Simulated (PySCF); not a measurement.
Input of a run (PBE0-D3(BJ)/def2-SVP geometry optimisation, gas phase, def2 core potentials past Kr (PySCF 2.14.0)), started from GFN2-xTB:
```
{"job": {"xc": "PBE0", "basis": "def2-SVP", "d3": "d3bj", "grid": 1, "maxiter": 30, "shake": 0.03, "kind": "geom"}, "charge": 0, "multiplicity": 1}
Ru     0.061250    -0.072460     0.008050
As    -0.029640    -0.033050     2.330480
H      0.693960     0.931500     3.163990
H      0.542450    -1.170450     3.153530
H     -1.247500     0.131450     3.143800
As    -0.017740     0.018250    -2.353380
H      0.669150    -1.059100    -3.181070
H      0.633670     1.104630    -3.202980
H     -1.244330    -0.016250    -3.132050
C      1.913660     0.006080     0.018510
O      3.045500     0.018490    -0.000210
C     -0.917760     1.685130     0.028930
O     -1.581790     2.716980    -0.000790
C     -1.009630    -1.648980     0.026060
O     -1.544020    -2.688340     0.041130
```

Output (energies in Eh, forces in Eh/bohr):
```
step   0  E = -4908.57376165  max force = 0.113212
step   1  E = -4908.60210350  max force = 0.008285
step   2  E = -4908.60374562  max force = 0.007566
step   3  E = -4908.60399704  max force = 0.001304
step   4  E = -4908.60403899  max force = 0.000986
step   5  E = -4908.60406521  max force = 0.000522
step   6  E = -4908.60407145  max force = 0.000360
optimisation converged
```

Task: Summarise the run.

Result: The energy falls by 0.825 eV over 7 energy and gradient evaluations, the largest force component goes from 0.1132 to 3.6e-04 Eh/bohr, and the atoms move by 0.074 Å rms after alignment. The bond that changes most is Ru1–C12 (ends: ruthenium bonded to 2 As and 3 C; carbon bonded to O and Ru), which shortens by 0.099 Å. Bonds longer at the end by more than 0.005 Å: 8 of 14; shorter: 5. Among the angles that change most is H3–As2–H4, from 89.9° to 98.0°. The energy never rose by more than 1e-6 Eh on the way. The first step brought 94 % of the lowering.

Task: What are the final bond lengths?

Result: Ru1–As2 2.406 Å, Ru1–As6 2.406 Å, Ru1–C10 1.913 Å, Ru1–C12 1.913 Å, Ru1–C14 1.914 Å, As2–H3 1.512 Å, As2–H4 1.512 Å, As2–H5 1.512 Å, As6–H7 1.512 Å, As6–H8 1.512 Å, As6–H9 1.512 Å, C10–O11 1.153 Å, C12–O13 1.153 Å, C14–O15 1.153 Å. Numbering counts from 1 in the input's order; the species is `[O+]#[C-]->[Ru](<-[AsH3])(<-[AsH3])(<-[C-]#[O+])<-[C-]#[O+]` (Ru(AsH3)2(CO)3).

The run used 209 basis functions and 63 SCF cycles in all. Time: 4.9 min; peak memory 1.3 GiB. Hardware: an Arm Neoverse V1 with one thread, shared host with 32 logical CPUs at a one-minute load of 9.8.

Stationary, but not proved a minimum.
